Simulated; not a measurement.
The gradient vanishes at this geometry of C2H3S2 (charge +1).

```xyz
7

S      1.3639     1.2039    -0.1205
S     -0.6275     1.6748     0.2583
C     -0.6427    -0.1688     0.0931
C      0.7962    -0.3308    -0.1644
H     -1.2800    -0.4953    -0.7357
H     -0.9850    -0.6546     1.0131
H      1.3752    -1.2291    -0.3439
```
Charge +1, spin multiplicity 1.

Minimum or saddle, according to B3LYP (VWN5)-D3(BJ)/def2-TZVP, restricted as run?

Minimum. Harmonic wavenumbers (cm⁻¹): 278, 490, 551, 710, 722, 818, 974, 993, 1064, 1210, 1294, 1376, 3035, 3081, 3202. The finite-difference Hessian keeps the D3 coordination weights fixed.
